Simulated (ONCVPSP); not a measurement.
How hard is this Mg ONCV potential?

- Element: magnesium
- Generator: ONCVPSP 4.0.1
- Type: optimised norm-conserving Vanderbilt (ONCV)
- Functional: PBE
- Relativity: scalar-relativistic
- Frozen core: [Ne]
- Valence charge: 2
- Reference configuration: 3s2
- Partial waves: 3s: rc 2.25 bohr, ncon 4, nbas 9, qcut 3.2 1/bohr, 2 projectors, debl 1.9 Ha; p scattering state at 0.19 Ha: rc 1.70 bohr, ncon 3, nbas 7, qcut 4.2 1/bohr, 2 projectors, debl 1.7 Ha
- Local potential: polynomial inside 1.25 bohr (lpopt 3, dvloc0 0 Ha)
- Core correction: Teter function, fcfact 5, rcfact 1.3

Problem. For each optimised wave give the share of its norm inside rc, the residual kinetic energy above qcut (Ha) and the cutoffs (Ha) for errors of 10, 1, 0.1 and 0.01 mHa per electron.

Solution.

```json
{"wave": "3s", "norm inside rc": "0.255", "residual KE": "9.2e-05", "10 mHa": "1.9", "1 mHa": "3.6", "0.1 mHa": "5.3", "0.01 mHa": "24.3"}
{"wave": "s projector 2", "norm inside rc": "0.146", "residual KE": "4.1e-03", "10 mHa": "4.7", "1 mHa": "5.9", "0.1 mHa": "17.7", "0.01 mHa": "35.9"}
{"wave": "p projector 1", "norm inside rc": "0.132", "residual KE": "1.9e-03", "10 mHa": "1.6", "1 mHa": "18.2", "0.1 mHa": "65.0", "0.01 mHa": "not reached"}
{"wave": "p projector 2", "norm inside rc": "0.235", "residual KE": "1.6e-01", "10 mHa": "68.2", "1 mHa": "105.2", "0.1 mHa": "not reached", "0.01 mHa": "not reached"}
```

The occupied waves need 3.6 Ha and 5.3 Ha for 1 and 0.1 mHa. The cutoffs count occupied waves only; projector 2 of the p channel, the hardest unoccupied one, needs 105 Ha at the loose tolerance. Note: ghosts flagged at negative energy: p at -90913.9 eV; GHOST(+) flagged for s at 93.7 eV, p at 462.3 eV. A true bound ghost makes a file unfit for plane-wave use. 1 of 4 tests not solved or not reliable.

Run time: the ONCVPSP run behind this took 2.1 s of wall time on one thread (processor not recorded).
